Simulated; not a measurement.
Isolated molecules relaxed with PBE0-D4/def2-TZVP; ΔE leaves out vibrations. CCSD(T)/CBS adds triple-zeta CCSD(T) − MP2 to the extrapolated MP2 energy (def2 sets, frozen cores). Functionals use def2-TZVPP. B3LYP here is the variant with VWN-RPA as its local correlation; programs differ in this. For Ge outer-core shells are correlated without core-valence functions, which leaves a few kJ/mol of doubt a bond. Scalar relativity is left out up to krypton. Each species was taken in one conformer, which may not be the lowest.

`C[NH][AlH][SiH3]` + `[CH3][GeH2][GeH3]` → `[SiH3][AlH][GeH3]` + `C[NH][GeH2][CH3]`  (redistribution)

```tsv
level	ΔE (kJ/mol)	difference from CCSD(T)/CBS
BLYP-D4	107.4	6.6
r2SCAN-D4	105.3	4.5
B97M-V	103.5	2.7
B3LYP-D4	106.1	5.3
CAM-B3LYP-D4	106.1	5.3
BLYP	106.9	6.1
r2SCAN	105.2	4.4
r2SCAN0	103.6	2.8
LC-ωPBE	100.0	-0.8
MP2/def2-SVP	104.9	4.1
CCSD(T)/CBS	100.8	0
```

Largest T1 diagnostic among the species: 0.013.

In def2-TZVPP, CCSD(T) changes the Hartree–Fock value by +5.4 kJ/mol (the triples alone add +0.6 kJ/mol) and MP2 changes it by +9.8 kJ/mol. From BLYP to BHLYP (50 % exact exchange), in def2-TZVPP and without D4, ΔE moves by −3.1 kJ/mol. Leaving LDA and LC-ωPBE aside and taking each functional with its dispersion term where it has one, the values, not all of them listed here, spread over 8.3 kJ/mol, from revPBE-D4 to BLYP-D4. LDA lies +4.0 kJ/mol from PBE without D4.

CCSD(T)/CBS has its own doubt, a few kJ/mol and more with outer-core shells, so smaller differences from it don't rank the levels.

Wall times of runs on species here (10 to 13 atoms): BLYP-D4/def2-TZVPP single point (4 runs), 1.6 to 9.5 s each; PBE0-D4/def2-TZVPP single point (4 runs), 3.5 to 13 s each; B97M-V/def2-TZVPP single point (4 runs), 7 to 26 s each; CCSD(T)/def2-TZVPP single point (4 runs), 64 s to 4.8 min each. They ran on 2 to 4 threads of various Arm Neoverse and Intel Xeon processors (where recorded). Some hosts were shared with other jobs. The program was a development build.
